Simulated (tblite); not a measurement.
Parent: `[CH3:1][C:2](=[O:3])[CH2:4][S:5][CH2:6][SiH3:7]` with C1–C2–C4–S5 86°, C2–C4–S5–C6 73°, C4–S5–C6–Si7 -169°, C4H10OSSi.

The geometries are computed with GFN2-xTB (gas phase). One conformer each, not checked by frequencies here.

```
coordinate of the parent    value
                   C1–C2  1.504 Å
                   C2=O3  1.208 Å
                   C2–C4  1.505 Å
                   C4–S5  1.838 Å
                   S5–C6  1.814 Å
                  C6–Si7  1.906 Å
                C1–C2–O3   123.6°
                C1–C2–C4   114.6°
                O3–C2–C4   121.7°
                C2–C4–S5   104.6°
                C4–S5–C6    99.9°
               S5–C6–Si7   110.4°
```

Task: How does the shared frame change in `[CH3:1][C:2](=[O:3])[CH2:4][S:5][S:6][CH2:7][SiH3:8]` with C1–C2–C4–S5 88°, C2–C4–S5–S6 -80°, C4–S5–S6–C7 -87°, S5–S6–C7–Si8 -166°, C4H10OS2Si? Atoms pair as C1 = C1, C2 = C2, O3 = O3, C4 = C4, S5 = S5 (parent first).

Result: 
| parent | relative | value in the relative | change |
| --- | --- | --- | --- |
| C1–C2 | C1–C2 | 1.503 Å | -0.001 |
| C2=O3 | C2=O3 | 1.204 Å | -0.004 |
| C2–C4 | C2–C4 | 1.511 Å | +0.006 |
| C4–S5 | C4–S5 | 1.848 Å | +0.010 |
| C1–C2–O3 | C1–C2–O3 | 123.7° | +0.1 |
| C1–C2–C4 | C1–C2–C4 | 114.7° | +0.1 |
| O3–C2–C4 | O3–C2–C4 | 121.6° | -0.1 |
| C2–C4–S5 | C2–C4–S5 | 109.3° | +4.7 |

Of the parent's bonds, C4–S5 changes most (+0.010 Å). Bonds of the relative outside the shared frame: S5–S6 2.026, S6–C7 1.828, C7–Si8 1.909 Å. Point group C1 → C1.

Task: How does the shared frame change in `[CH3:1][C:2](=[S:3])[CH2:4][S:5][CH2:6][SiH3:7]` with C1–C2–C4–S5 -80°, C2–C4–S5–C6 -76°, C4–S5–C6–Si7 172°, C4H10S2Si? Atoms pair as C1 = C1, C2 = C2, C4 = C4, S5 = S5, C6 = C6, Si7 = Si7 (parent first).

Result: 
| parent | relative | value in the relative | change |
| --- | --- | --- | --- |
| C1–C2 | C1–C2 | 1.487 Å | -0.017 |
| C2–C4 | C2–C4 | 1.478 Å | -0.027 |
| C4–S5 | C4–S5 | 1.850 Å | +0.012 |
| S5–C6 | S5–C6 | 1.810 Å | -0.004 |
| C6–Si7 | C6–Si7 | 1.907 Å | +0.001 |
| C1–C2–C4 | C1–C2–C4 | 117.0° | +2.4 |
| C2–C4–S5 | C2–C4–S5 | 106.7° | +2.1 |
| C4–S5–C6 | C4–S5–C6 | 100.5° | +0.6 |
| S5–C6–Si7 | S5–C6–Si7 | 110.1° | -0.3 |

Of the parent's bonds, C2–C4 changes most (-0.027 Å). Bonds of the relative outside the shared frame: C2=S3 1.631 Å. Point group C1 → C1.

Timing: 3 timed runs behind this (GFN2-xTB geometry optimisation; inputs of 17 to 18 atoms) needed 1.5 to 3.3 s of wall time each, on one thread of Arm Neoverse N1. The hosts were shared with other jobs.
